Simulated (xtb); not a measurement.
xtb input (GFN2-xTB):

```bash
xtb mol.xyz --gfn 2 --ohess tight --chrg 1 --uhf 0
```
mol.xyz:
```
9

O     -0.96624402     1.36153383    -0.10465269
B     -0.63453485     0.10533587    -0.06373034
O     -1.32060002    -1.07164051    -0.03775631
P      1.31217354    -0.15541518     0.06414718
H     -1.91563544     1.61108520    -0.15531585
H     -2.23321278    -1.10929544    -0.13438658
H      2.08045646     1.01283418     0.18380212
H      1.87002972    -0.84407571    -1.00196305
H      1.66172893    -0.93150055     1.18450903
```

End of the output:

```
         :::::::::::::::::::::::::::::::::::::::::::::::::::::
         ::                  THERMODYNAMIC                  ::
         :::::::::::::::::::::::::::::::::::::::::::::::::::::
         :: total free energy         -14.055191622844 Eh   ::
         ::.................................................::
         :: total energy              -14.083621245455 Eh   ::
         :: zero point energy           0.058054935155 Eh   ::
         :: G(RRHO) w/o ZPVE           -0.029625312544 Eh   ::
         :: G(RRHO) contrib.            0.028429622610 Eh   ::
         :::::::::::::::::::::::::::::::::::::::::::::::::::::
imag cut-off (cm-1) :    5.00
 found            1  significant imaginary frequency
 writing imag mode distorted coords to xtbhess.xyz
 for further optimization.

optimized geometry written to: xtbopt.xyz

           -------------------------------------------------
          | TOTAL ENERGY              -14.083621245455 Eh   |
          | TOTAL ENTHALPY            -14.018331720281 Eh   |
          | TOTAL FREE ENERGY         -14.055191622844 Eh   |
          | GRADIENT NORM               0.000191230254 Eh/α |
          | HOMO-LUMO GAP               6.106012408274 eV   |
           -------------------------------------------------

------------------------------------------------------------------------
------------------------------------------------------------------------
 total:
 SCF:
 ANC optimizer:
 analytical hessian:
```
